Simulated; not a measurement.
# Nudged elastic band run: AlH8NSi2

Input:

```yaml
crystal:
  periodic: [false, false, false]
  atoms:
    - { symbol: Al, position_ang: [-2.340373, 1.043066, 0.82413] }
    - { symbol: "N", position_ang: [-1.188873, 0.277749, -0.358216] }
    - { symbol: Si, position_ang: [0.083542, -0.954192, 0.011577] }
    - { symbol: Si, position_ang: [2.268367, -0.182382, -0.521743] }
    - { symbol: H, position_ang: [-3.381606, 2.124456, 0.228068] }
    - { symbol: H, position_ang: [-2.220303, 0.586149, 2.365139] }
    - { symbol: H, position_ang: [-1.244846, 0.556882, -1.343462] }
    - { symbol: H, position_ang: [-0.173002, -2.259009, -0.730576] }
    - { symbol: H, position_ang: [-0.020211, -1.230735, 1.496483] }
    - { symbol: H, position_ang: [3.306085, -1.252899, -0.241622] }
    - { symbol: H, position_ang: [2.621017, 1.045593, 0.292943] }
    - { symbol: H, position_ang: [2.367203, 0.190122, -1.988721] }
basis:
  gaussian: { orbitals: "6-31G" }
hamiltonian:
  xc: pbe
neb:
  order_check: false
  images: 7
  f_tol: 0.05
  max_iterations: 52
  final_atoms:
    - { symbol: Al, position_ang: [-2.49759202, 0.30180809, -0.99664744] }
    - { symbol: "N", position_ang: [-1.34962713, 0.45143719, 0.8651143] }
    - { symbol: Si, position_ang: [-0.09884993, -0.8738316, 0.43749633] }
    - { symbol: Si, position_ang: [1.83670157, 0.13749869, -0.4616472] }
    - { symbol: H, position_ang: [-0.92702608, 0.64010767, -1.67746457] }
    - { symbol: H, position_ang: [-0.94114531, 1.39177689, 0.94327327] }
    - { symbol: H, position_ang: [-1.93014316, 0.25620541, 1.68813111] }
    - { symbol: H, position_ang: [-0.90929549, -1.74410847, -0.52485801] }
    - { symbol: H, position_ang: [0.12586497, -1.71360415, 1.68572558] }
    - { symbol: H, position_ang: [2.07196565, -0.33069235, -1.87537631] }
    - { symbol: H, position_ang: [3.05509282, -0.20905742, 0.37780742] }
    - { symbol: H, position_ang: [1.64105411, 1.63726003, -0.42755447] }
  initial_path:
    images:
      - { positions_ang: [[-2.340373, 1.043066, 0.82413], [-1.188873, 0.277749, -0.358216], [0.083542, -0.954192, 0.011577], [2.268367, -0.182382, -0.521743], [-3.381606, 2.124456, 0.228068], [-2.220303, 0.586149, 2.365139], [-1.244846, 0.556882, -1.343462], [-0.173002, -2.259009, -0.730576], [-0.020211, -1.230735, 1.496483], [3.306085, -1.252899, -0.241622], [2.621017, 1.045593, 0.292943], [2.367203, 0.190122, -1.988721]] }
      - { positions_ang: [[-2.40870497, 0.90492475, 0.77116357], [-1.11980472, 0.42065409, -0.29124751], [0.06215767, -0.87885318, 0.03806458], [2.24780572, -0.21867291, -0.54344251], [-3.51993636, 1.77323468, 0.08176702], [-2.02517622, 0.64407606, 2.05370292], [-1.04422839, 0.81280189, -0.87653677], [-0.26792686, -2.12652789, -0.70695265], [0.00486477, -1.17268315, 1.5230641], [3.20202211, -1.33365406, -0.28223239], [2.64765249, 0.97186593, 0.2625426], [2.29827478, 0.14763379, -1.99589295]] }
      - { positions_ang: [[-2.47703695, 0.76678351, 0.71819714], [-1.05073644, 0.56355918, -0.22427901], [0.04077334, -0.80351435, 0.06455216], [2.22724443, -0.25496383, -0.56514202], [-3.65826671, 1.42201336, -0.06453395], [-1.83004945, 0.70200313, 1.74226685], [-0.84361078, 1.06872178, -0.40961155], [-0.36285172, -1.99404678, -0.68332931], [0.02994053, -1.1146313, 1.5496452], [3.09795921, -1.41440913, -0.32284278], [2.67428798, 0.89813885, 0.2321422], [2.22934655, 0.10514557, -2.00306491]] }
      - { positions_ang: [[-2.54536892, 0.62864226, 0.66523071], [-0.98166816, 0.70646428, -0.15731052], [0.01938901, -0.72817553, 0.09103974], [2.20668315, -0.29125474, -0.58684154], [-3.79659707, 1.07079203, -0.21083493], [-1.63492267, 0.75993019, 1.43083077], [-0.64299318, 1.32464167, 0.05731368], [-0.45777658, -1.86156566, -0.65970596], [0.0550163, -1.05657944, 1.5762263], [2.99389632, -1.49516419, -0.36345317], [2.70092347, 0.82441178, 0.20174179], [2.16041833, 0.06265736, -2.01023686]] }
      - { positions_ang: [[-2.6137009, 0.49050101, 0.61226428], [-0.91259988, 0.84936937, -0.09034203], [-0.00199532, -0.65283671, 0.11752731], [2.18612186, -0.32754566, -0.60854105], [-3.93492742, 0.71957071, -0.3571359], [-1.4397959, 0.81785726, 1.11939469], [-0.44237557, 1.58056156, 0.5242389], [-0.55270144, -1.72908455, -0.63608262], [0.08009207, -0.99852759, 1.6028074], [2.88983343, -1.57591926, -0.40406357], [2.72755896, 0.7506847, 0.17134139], [2.09149011, 0.02016915, -2.01740882]] }
      - { positions_ang: [[-2.58467368, 0.44332778, 0.21003635], [-1.02185669, 0.74988632, 0.14852206], [-0.02620897, -0.70808543, 0.19751957], [2.09876679, -0.21128457, -0.57181759], [-3.18295208, 0.69970495, -0.68721807], [-1.31513325, 0.96133717, 1.07536434], [-0.81431747, 1.24947252, 0.81521195], [-0.64184996, -1.73284053, -0.60827647], [0.09153529, -1.17729673, 1.62353694], [2.68536648, -1.26461253, -0.77189175], [2.80944243, 0.51074917, 0.2229579], [1.97888111, 0.42444187, -1.61994523]] }
      - { positions_ang: [[-2.55564646, 0.39615455, -0.19219158], [-1.1311135, 0.65040328, 0.38738614], [-0.05042263, -0.76333415, 0.27751182], [2.01141172, -0.09502348, -0.53509413], [-2.43097675, 0.67983919, -1.01730024], [-1.1904706, 1.10481708, 1.03133398], [-1.18625936, 0.91838349, 1.106185], [-0.73099847, -1.73659651, -0.58047032], [0.10297852, -1.35606587, 1.64426649], [2.48089954, -0.9533058, -1.13971994], [2.89132589, 0.27081364, 0.27457441], [1.86627211, 0.82871459, -1.22248164]] }
      - { positions_ang: [[-2.52661924, 0.34898132, -0.59441951], [-1.24037032, 0.55092024, 0.62625022], [-0.07463628, -0.81858287, 0.35750408], [1.92405665, 0.0212376, -0.49837066], [-1.67900141, 0.65997343, -1.34738241], [-1.06580796, 1.24829699, 0.98730363], [-1.55820126, 0.58729445, 1.39715806], [-0.82014698, -1.74035249, -0.55266416], [0.11442174, -1.53483501, 1.66499603], [2.27643259, -0.64199908, -1.50754812], [2.97320936, 0.03087811, 0.32619091], [1.75366311, 1.23298731, -0.82501806]] }
      - { positions_ang: [[-2.49759202, 0.30180809, -0.99664744], [-1.34962713, 0.45143719, 0.8651143], [-0.09884993, -0.8738316, 0.43749633], [1.83670157, 0.13749869, -0.4616472], [-0.92702608, 0.64010767, -1.67746457], [-0.94114531, 1.39177689, 0.94327327], [-1.93014316, 0.25620541, 1.68813111], [-0.90929549, -1.74410847, -0.52485801], [0.12586497, -1.71360415, 1.68572558], [2.07196565, -0.33069235, -1.87537631], [3.05509282, -0.20905742, 0.37780742], [1.64105411, 1.63726003, -0.42755447]] }
```

Run as:

```bash
$ dft run input.yaml --threads 1 --pin off --max-ram 2048MiB --backend cpu --events-out ev --progress --plain --runs-dir out
```

Output, in part (warnings, iteration lines):

```
NEB end point (image 0): max|allowed force component| = 1.839e-2 eV/Å (the criterion of neb.relax_end_points is 1.000e-2)
NEB end point (image 8): max|allowed force component| = 1.431e-2 eV/Å (the criterion of neb.relax_end_points is 1.000e-2)
NEB iter   1: max|band force component| = 2.790e2 eV/Å  barrier→ = 66.1291 eV  barrier← = 65.0343 eV  Δτ_max = 0.1997 Å  (237 SCF iters)
NEB iter   2: max|band force component| = 3.291e1 eV/Å  barrier→ = 24.1765 eV  barrier← = 23.0817 eV  Δτ_max = 0.1943 Å  (198 SCF iters)
NEB iter   3: max|band force component| = 2.312e1 eV/Å  barrier→ = 14.7409 eV  barrier← = 13.6461 eV  Δτ_max = 0.2000 Å  (186 SCF iters)
NEB iter   4: max|band force component| = 1.203e1 eV/Å  barrier→ = 9.2649 eV  barrier← = 8.1701 eV  Δτ_max = 0.1989 Å  (189 SCF iters)
NEB iter   5: max|band force component| = 6.117e0 eV/Å  barrier→ = 6.7749 eV  barrier← = 5.6801 eV  Δτ_max = 0.2000 Å  (183 SCF iters)
NEB iter   6: max|band force component| = 3.811e0 eV/Å  barrier→ = 5.5914 eV  barrier← = 4.4966 eV  Δτ_max = 0.1989 Å  (177 SCF iters)
NEB iter   7: max|band force component| = 2.351e0 eV/Å  barrier→ = 5.1045 eV  barrier← = 4.0097 eV  Δτ_max = 0.2000 Å  (175 SCF iters)
NEB iter   8: max|band force component| = 3.072e0 eV/Å  barrier→ = 4.7360 eV  barrier← = 3.6412 eV  Δτ_max = 0.1003 Å  (181 SCF iters)
NEB iter   9: max|band force component| = 3.068e0 eV/Å  barrier→ = 4.0262 eV  barrier← = 2.9314 eV  Δτ_max = 0.0504 Å  (170 SCF iters)
NEB iter  10: max|band force component| = 2.252e0 eV/Å  barrier→ = 3.6964 eV  barrier← = 2.6016 eV  Δτ_max = 0.1014 Å  (166 SCF iters)
NEB iter  11: max|band force component| = 1.600e0 eV/Å  barrier→ = 3.1751 eV  barrier← = 2.0803 eV  Δτ_max = 0.1004 Å  (169 SCF iters)
NEB iter  12: max|band force component| = 1.272e0 eV/Å  barrier→ = 2.8941 eV  barrier← = 1.7993 eV  Δτ_max = 0.2000 Å  (165 SCF iters)
NEB iter  13: max|band force component| = 1.335e0 eV/Å  barrier→ = 2.2912 eV  barrier← = 1.1964 eV  Δτ_max = 0.1001 Å  (172 SCF iters)
NEB iter  14: max|band force component| = 2.734e0 eV/Å  barrier→ = 2.2062 eV  barrier← = 1.1114 eV  CI = image 5  Δτ_max = 0.2000 Å  (163 SCF iters)
NEB iter  15: max|band force component| = 2.322e0 eV/Å  barrier→ = 2.0994 eV  barrier← = 1.0046 eV  CI = image 6  Δτ_max = 0.2000 Å  (170 SCF iters)
NEB iter  16: max|band force component| = 1.694e0 eV/Å  barrier→ = 1.9137 eV  barrier← = 0.8189 eV  CI = image 6  Δτ_max = 0.2000 Å  (172 SCF iters)
NEB iter  17: max|band force component| = 1.287e0 eV/Å  barrier→ = 1.8037 eV  barrier← = 0.7089 eV  CI = image 6  Δτ_max = 0.2000 Å  (170 SCF iters)
NEB iter  18: max|band force component| = 1.305e0 eV/Å  barrier→ = 1.7860 eV  barrier← = 0.6912 eV  CI = image 6  Δτ_max = 0.2000 Å  (174 SCF iters)
NEB iter  19: max|band force component| = 1.224e0 eV/Å  barrier→ = 1.8380 eV  barrier← = 0.7432 eV  CI = image 6  Δτ_max = 0.2000 Å  (170 SCF iters)
NEB iter  20: max|band force component| = 1.228e0 eV/Å  barrier→ = 1.9382 eV  barrier← = 0.8434 eV  CI = image 6  Δτ_max = 0.1997 Å  (172 SCF iters)
NEB iter  21: max|band force component| = 1.520e0 eV/Å  barrier→ = 2.1296 eV  barrier← = 1.0348 eV  CI = image 6  Δτ_max = 0.2000 Å  (166 SCF iters)
NEB iter  22: max|band force component| = 1.609e0 eV/Å  barrier→ = 2.1480 eV  barrier← = 1.0532 eV  CI = image 6  Δτ_max = 0.2000 Å  (172 SCF iters)
NEB iter  23: max|band force component| = 1.529e0 eV/Å  barrier→ = 2.1508 eV  barrier← = 1.0560 eV  CI = image 6  Δτ_max = 0.2000 Å  (168 SCF iters)
NEB iter  24: max|band force component| = 1.317e0 eV/Å  barrier→ = 2.1350 eV  barrier← = 1.0402 eV  CI = image 6  Δτ_max = 0.2000 Å  (169 SCF iters)
NEB iter  25: max|band force component| = 1.048e0 eV/Å  barrier→ = 2.1577 eV  barrier← = 1.0629 eV  CI = image 6  Δτ_max = 0.2000 Å  (170 SCF iters)
NEB iter  26: max|band force component| = 9.349e-1 eV/Å  barrier→ = 2.3002 eV  barrier← = 1.2054 eV  CI = image 6  Δτ_max = 0.2000 Å  (178 SCF iters)
NEB iter  27: max|band force component| = 1.051e0 eV/Å  barrier→ = 2.3880 eV  barrier← = 1.2932 eV  CI = image 6  Δτ_max = 0.2000 Å  (169 SCF iters)
NEB iter  28: max|band force component| = 1.136e0 eV/Å  barrier→ = 2.3529 eV  barrier← = 1.2581 eV  CI = image 6  Δτ_max = 0.2000 Å  (169 SCF iters)
NEB iter  29: max|band force component| = 1.014e0 eV/Å  barrier→ = 2.2709 eV  barrier← = 1.1761 eV  CI = image 6  Δτ_max = 0.2000 Å  (170 SCF iters)
NEB iter  30: max|band force component| = 7.815e-1 eV/Å  barrier→ = 2.1781 eV  barrier← = 1.0833 eV  CI = image 6  Δτ_max = 0.2000 Å  (170 SCF iters)
NEB iter  31: max|band force component| = 6.915e-1 eV/Å  barrier→ = 2.0762 eV  barrier← = 0.9814 eV  CI = image 6  Δτ_max = 0.1995 Å  (168 SCF iters)
NEB iter  32: max|band force component| = 6.642e-1 eV/Å  barrier→ = 1.9778 eV  barrier← = 0.8830 eV  CI = image 6  Δτ_max = 0.1004 Å  (169 SCF iters)
NEB iter  33: max|band force component| = 6.781e-1 eV/Å  barrier→ = 1.9335 eV  barrier← = 0.8387 eV  CI = image 6  Δτ_max = 0.1009 Å  (166 SCF iters)
NEB iter  34: max|band force component| = 6.810e-1 eV/Å  barrier→ = 1.8942 eV  barrier← = 0.7994 eV  CI = image 6  Δτ_max = 0.2000 Å  (165 SCF iters)
NEB iter  35: max|band force component| = 6.459e-1 eV/Å  barrier→ = 1.8499 eV  barrier← = 0.7551 eV  CI = image 6  Δτ_max = 0.2000 Å  (167 SCF iters)
NEB iter  36: max|band force component| = 4.799e-1 eV/Å  barrier→ = 1.8286 eV  barrier← = 0.7338 eV  CI = image 6  Δτ_max = 0.1994 Å  (168 SCF iters)
NEB iter  37: max|band force component| = 2.885e-1 eV/Å  barrier→ = 1.8339 eV  barrier← = 0.7391 eV  CI = image 6  Δτ_max = 0.2000 Å  (169 SCF iters)
NEB iter  38: max|band force component| = 5.334e-1 eV/Å  barrier→ = 1.8464 eV  barrier← = 0.7516 eV  CI = image 6  Δτ_max = 0.1002 Å  (166 SCF iters)
NEB iter  39: max|band force component| = 4.564e-1 eV/Å  barrier→ = 1.8570 eV  barrier← = 0.7622 eV  CI = image 6  Δτ_max = 0.1010 Å  (167 SCF iters)
NEB iter  40: max|band force component| = 4.496e-1 eV/Å  barrier→ = 1.8586 eV  barrier← = 0.7638 eV  CI = image 6  Δτ_max = 0.2000 Å  (164 SCF iters)
NEB iter  41: max|band force component| = 2.959e-1 eV/Å  barrier→ = 1.8481 eV  barrier← = 0.7533 eV  CI = image 6  Δτ_max = 0.1977 Å  (169 SCF iters)
NEB iter  42: max|band force component| = 2.929e-1 eV/Å  barrier→ = 1.8351 eV  barrier← = 0.7403 eV  CI = image 6  Δτ_max = 0.0989 Å  (164 SCF iters)
NEB iter  43: max|band force component| = 3.393e-1 eV/Å  barrier→ = 1.8322 eV  barrier← = 0.7374 eV  CI = image 6  Δτ_max = 0.0500 Å  (164 SCF iters)
NEB iter  44: max|band force component| = 2.805e-1 eV/Å  barrier→ = 1.8303 eV  barrier← = 0.7355 eV  CI = image 6  Δτ_max = 0.0498 Å  (163 SCF iters)
NEB iter  45: max|band force component| = 2.816e-1 eV/Å  barrier→ = 1.8289 eV  barrier← = 0.7341 eV  CI = image 6  Δτ_max = 0.0498 Å  (164 SCF iters)
NEB iter  46: max|band force component| = 3.854e-1 eV/Å  barrier→ = 1.8285 eV  barrier← = 0.7337 eV  CI = image 6  Δτ_max = 0.0497 Å  (162 SCF iters)
NEB iter  47: max|band force component| = 4.224e-1 eV/Å  barrier→ = 1.8283 eV  barrier← = 0.7335 eV  CI = image 6  Δτ_max = 0.0975 Å  (159 SCF iters)
NEB iter  48: max|band force component| = 2.493e-1 eV/Å  barrier→ = 1.8278 eV  barrier← = 0.7330 eV  CI = image 6  Δτ_max = 0.1973 Å  (164 SCF iters)
NEB iter  49: max|band force component| = 2.572e-1 eV/Å  barrier→ = 1.8277 eV  barrier← = 0.7329 eV  CI = image 6  Δτ_max = 0.0988 Å  (162 SCF iters)
NEB iter  50: max|band force component| = 2.368e-1 eV/Å  barrier→ = 1.8277 eV  barrier← = 0.7329 eV  CI = image 6  Δτ_max = 0.0991 Å  (158 SCF iters)
NEB iter  51: max|band force component| = 2.307e-1 eV/Å  barrier→ = 1.8276 eV  barrier← = 0.7328 eV  CI = image 6  Δτ_max = 0.0991 Å  (155 SCF iters)
NEB iter  52: max|band force component| = 1.474e-1 eV/Å  barrier→ = 1.8281 eV  barrier← = 0.7333 eV  CI = image 6  Δτ_max = 0.0990 Å  (165 SCF iters)
Error: NEB band did not converge after 52 iterations: max|band force component| = 1.47e-1 eV/Å (threshold 5.0e-2); raise `neb.max_iterations` in a new run, which can start from the last band evaluated (`neb.initial_path`, with `crystal.atoms` and `neb.final_atoms` set to its first and last images), …
```

It did not converge within its limit. The band didn't meet its force threshold, so its energies are provisional: the largest band force was still 0.15 eV/Å, and over the last iterations the top stayed at 1.83 eV. Neighbouring images lie up to 4.9 Å apart, so the band is torn or far too coarse. The orbitals stay closed-shell, which can raise the energy where a bond breaks towards radicals; this wasn't checked here. Limits of this set-up: no polarisation functions.

Final band (atoms are numbered from 1 in the order of the input):

```tsv
image	path coordinate (Å)	energy (kcal/mol)	Al1–H6 (Å)	N2–H6 (Å)
0	0.00	0.0	1.61	2.93
1	4.87	0.0	1.61	2.93
2	9.74	1.3	1.61	2.94
3	14.63	0.0	1.62	2.93
4	19.51	27.2	2.67	1.03
5	24.38	26.9	2.75	1.02
6	29.25	42.2	5.69	1.01
7	32.02	30.0	3.09	1.03
8	34.78	25.2	2.72	1.03
```

The run took 22 min on 1 thread of Arm Neoverse V1, with other jobs on the host, peak memory 0.13 GiB.
